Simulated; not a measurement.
Exchange energies: the exact (Fock) value of the Kohn-Sham orbitals and density-functional approximations, as 100 (|E| - |E exact|)/|E exact|, negative where the magnitude is too small. Species: Pd [Kr] 4d10; N [He] 2s2 2p3; Sb [Kr] 4d10 5s2 5p3; Mc [Rn] 5f14 6d10 7s2 7p3; As4+ [Ar] 3d10 4s1. Method: non-relativistic Kohn-Sham, LDA (Slater exchange, Perdew-Wang correlation), spin-polarised, spherical densities, point nucleus; computed with a radial shooting solver on a logarithmic mesh with Libxc functionals. Every spin shell is full or empty, so the densities are truly spherical. Functionals are evaluated on that one density, not self-consistently.

| functional | Pd | N | Sb | Mc | As4+ |
|---|---|---|---|---|---|
| exact (hartree) | -138.869 | -6.54345 | -163.665 | -620.346 | -80.1222 |
| LDA | -4.94 | -10.49 | -4.81 | -3.25 | -5.69 |
| revPBE | -0.21 | +0.23 | -0.29 | -0.30 | -0.11 |
| OPTX | +1.22 | +0.07 | +1.25 | +2.27 | +0.93 |
| EV93 | -0.17 | +3.21 | -0.32 | -0.63 | +0.23 |
| r2SCAN | -0.04 | +0.05 | -0.11 | -0.29 | +0.04 |
| MS2 | -0.50 | +0.51 | -0.59 | -0.71 | -0.34 |
| Tao-Mo | -0.72 | +0.45 | -0.81 | -0.85 | -0.56 |
| TASK | -2.27 | -2.50 | -2.22 | -1.61 | -2.41 |

Run times: 5 timed runs behind this needed 0.14 to 0.52 s of wall time each (median 0.3 s), on one thread (processor not recorded).
